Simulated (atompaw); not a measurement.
## Sc: PAW (atompaw) pseudisation with PBE, scalar-relativistic reference atom.

atompaw 4.2.0.5 input, output lines left out:

```
Sc 21
GGA-PBE scalarrelativistic loggrid 1500 logderivrange -7 5 301
4 4 3 0 0 0
4 0 1
4 1 0
3 2 1
0 0 0
c
c
v
v
c
v
v
v
2
1.95 1.80 1.45 1.45
n
n
y
3.5
n
custom polynom vanderbiltortho besselshape
3 0 troulliermartins
1.35
0.40
1.65
1.95
1.95
1.95
```

All-electron outer shells of the reference configuration (PBE, scalar-relativistic, ld1.x):

```csv
shell,level (eV),outermost node (bohr),outermost maximum (bohr)
2p,-395.28,–,0.23
3s,-62.04,0.42,0.92
3p,-40.62,0.39,0.97
3d,-9.97,–,1.10
4s,-9.73,1.32,2.91
4p,-6.32,1.47,3.55
```

Task: Is a potential produced?

Result: No. atompaw 4.2.0.5 stopped with "atompaw: The overlap operator has at least one negative eigenvalue!": the overlap operator built from these waves and projectors is not positive definite.

Run time: the atompaw run behind this lasted 2.4 s of wall time on one thread (processor not recorded).
